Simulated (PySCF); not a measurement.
C$_{5}$H$_{15}$NSi, charge -1, doublet, at a GFN2-xTB geometry (a state made from the parent by changing its charge; the spin is typed, not shown lowest) (in this run its highest filled SCF level lies above zero, so its values depend strongly on the basis, on diffuse functions most of all); DF-CAMB3LYP/6-31G* run with PySCF.

PySCF was given this input:
```python
from pyscf import gto, scf, dft

mol = gto.M(
    atom='''
C     1.577281   -0.978846    0.868627
N     1.059337    0.038311    0.010851
C     1.883587    0.205313   -1.139548
Si   -0.724663    0.179230   -0.248392
C    -1.024418   -1.820727   -0.625508
C    -1.572454    0.151167    1.492867
C    -0.611997    2.204955   -0.283584
H     0.921640   -1.101355    1.727334
H     1.680234   -1.963818    0.370638
H     2.582397   -0.700688    1.233994
H     1.935868   -0.704375   -1.773238
H     1.487774    1.012965   -1.749416
H     2.919498    0.454406   -0.851146
H    -0.756999   -2.450553    0.226930
H    -2.061640   -2.048311   -0.874847
H    -0.414666   -2.148571   -1.469890
H    -0.940886    0.586021    2.268034
H    -1.846723   -0.851938    1.814824
H    -2.489184    0.737773    1.468801
H    -1.607914    2.641946   -0.202348
H    -0.176715    2.589834   -1.206461
H    -0.014755    2.598104    0.541205
''',
    basis='6-31g*',
    charge=-1,
    spin=1,
    verbose=4,
)

mf = dft.UKS(mol)
mf.xc = 'camb3lyp'
mf = mf.density_fit(auxbasis='def2-universal-jkfit')
mf.kernel()
```

The log (banner, timings and long lists left out):

```
PySCF version 2.14.0

[INPUT] verbose = 4
[INPUT] num. atoms = 22
[INPUT] num. electrons = 67
[INPUT] charge = -1
[INPUT] spin (= nelec alpha-beta = 2S) = 1
[INPUT] symmetry False subgroup None
[INPUT] Mole.unit = angstrom
[INPUT] Symbol           X                Y                Z      unit          X                Y                Z       unit  Magmom
[...]
nuclear repulsion = 411.122134015034
number of shells = 74
number of NR pGTOs = 273
number of NR cGTOs = 132
basis = 6-31g*
ecp = {}

******** <class 'pyscf.df.df_jk.DFUKS'> ********
method = DFUKS
initial guess = minao
damping factor = 0
level_shift factor = 0
DIIS = <class 'pyscf.scf.diis.CDIIS'>
diis_start_cycle = 1
diis_space = 8
diis_damp = 0
SCF conv_tol = 1e-09
SCF conv_tol_grad = None
SCF max_cycles = 50
direct_scf = False
number electrons alpha = 34  beta = 33
XC library pyscf.dft.libxc version 7.1.2
    S. Lehtola, C. Steigemann, M. J. T. Oliveira, and M. A. L. Marques,  SoftwareX 7, 1–5 (2018)
XC functionals = camb3lyp
    T. Yanai, D. P. Tew, and N. C. Handy,  Chem. Phys. Lett. 393, 51 (2004)
radial grids:
    Treutler-Ahlrichs [JCP 102, 346 (1995); DOI:10.1063/1.469408] (M4) radial grids

becke partition: Becke, JCP 88, 2547 (1988); DOI:10.1063/1.454033
pruning grids: <function nwchem_prune>
grids dens level: 3
symmetrized grids: False
atomic radii adjust function: <function treutler_atomic_radii_adjust>
small_rho_cutoff = 0
Set gradient conv threshold to 3.16228e-05
tot grids = 250792
******** <class 'pyscf.df.df.DF'> ********
auxbasis = def2-universal-jkfit
Create RSH-DF object <pyscf.df.df.DF object> for omega=0.33
******** <class 'pyscf.df.df.DF'> ********
auxbasis = auxmol.basis = def2-universal-jkfit
init E= -543.916903266588

cycle= 1 E= -543.446043737145  delta_E= 0.471  |g|= 0.469  |ddm|= 2.95
cycle= 2 E= -543.46372137753  delta_E= -0.0177  |g|= 0.467  |ddm|= 1.36
cycle= 3 E= -543.573162617708  delta_E= -0.109  |g|= 0.0512  |ddm|= 0.658
cycle= 4 E= -543.574140015939  delta_E= -0.000977  |g|= 0.0258  |ddm|= 0.0805
cycle= 5 E= -543.574489599113  delta_E= -0.00035  |g|= 0.00328  |ddm|= 0.0424
cycle= 6 E= -543.574500793372  delta_E= -1.12e-05  |g|= 0.0013  |ddm|= 0.0114
cycle= 7 E= -543.574502880612  delta_E= -2.09e-06  |g|= 0.000412  |ddm|= 0.00592
cycle= 8 E= -543.574503153418  delta_E= -2.73e-07  |g|= 0.000167  |ddm|= 0.00229
cycle= 9 E= -543.574503190981  delta_E= -3.76e-08  |g|= 6.04e-05  |ddm|= 0.0007
cycle= 10 E= -543.574503197021  delta_E= -6.04e-09  |g|= 2.13e-05  |ddm|= 0.000296
cycle= 11 E= -543.574503197868  delta_E= -8.46e-10  |g|= 7.78e-06  |ddm|= 0.000123
Extra cycle  E= -543.574503197924  delta_E= -5.59e-11  |g|= 6.08e-06  |ddm|= 2.95e-05
converged SCF energy = -543.574503197924  <S^2> = 0.75308681  2S+1 = 2.0030844
```
